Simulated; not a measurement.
The numbers below are computed, except where a source is named.
Question: Coulomb parameter of the 5f shell of neutral americium in the model configuration [Rn] 5f5 7s2 7p2, as a second difference U = [E(n + 0.5) + E(n - 0.5) - 2 E(n)] / (0.5)^2 with all orbitals relaxed. "Bare": the charge of the atom changes with n. "Screened": the 7p shell takes up the change at fixed total charge, which measures U(5f,5f) + U(7p,7p) - 2 U(5f,7p). Level of theory: Dirac Kohn-Sham, PBE, spin-unpolarised, spherical densities, point nucleus; open shells are shared between the two j in proportion to 2j + 1 (a radial shooting solver on a logarithmic mesh with Libxc functionals). Estimate both.

Answer: U(bare) = 11.575 eV, U(screened by 7p) = 5.826 eV, against the Slater integral F0(5f,5f) = 20.255 eV with frozen orbitals. The step up makes a negative ion, whose loosely bound charge lowers the bare value.

Cost: 5 timed runs behind this took 0.16 to 0.18 s of wall time each (median 0.17 s), on one thread (processor not recorded).
